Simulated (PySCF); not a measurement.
**31P chemical shifts**

Theoretical values (PySCF 2.14): coordinates at the GFN2-xTB level, shielding tensors at PBE0/pcSseg-1 (GIAO). No solvent model, single conformer, no relativistic terms, one averaged value for each set of equivalent atoms.

Shieldings were converted by a linear fit to measured shifts: 31P (scatter 18.1 ppm rms vs H3PO4, solution or neat liquid). A few per cent of atoms miss by over 2 rms, more outside the fitted compound classes.

Question: Give the 31P shifts of `C[C@@H]1P[C@H]1C`.

Answer: 
| compound | environment | δ (ppm) |
| --- | --- | --- |
| C[C@@H]1P[C@H]1C | phosphorus bonded to 2 C, H, in a 3-membered ring | -213.6 |

Question: Order these by 31P shift, lowest first.
A. Cc1cpc(Cl)c(C)n1
B. FC(F)(F)CP1C=CCC=C1
C. C=CCn1cpc(Cl)c1
D. CC1C=CP(C(F)(F)F)C=C1
E. C#CP1[C@H](C(F)(F)F)[C@@H]1C(F)(F)F
F. [SiH2]=P

Answer: E (-202.9 ppm, phosphorus bonded to 3 C, in a 3-membered ring), B (-63.1 ppm, phosphorus bonded to 3 C, in a 6-membered ring), D (-38.3 ppm, phosphorus bonded to 3 C, in a 6-membered ring), F (92.1 ppm, phosphorus bonded to Si, H), C (110.3 ppm, phosphorus bonded to 2 C, in a 5-membered ring), A (223.1 ppm, phosphorus bonded to 2 C, in a 6-membered ring).

Time and hardware: 7 timed runs behind this (PBE0/pcSseg-1 NMR shielding; inputs of 5 to 19 atoms) took 5 s to 1.9 min of wall time each (median 50 s), on one thread of various Arm Neoverse and Intel Xeon processors (where recorded). Some hosts were shared with other jobs, which can slow a run.
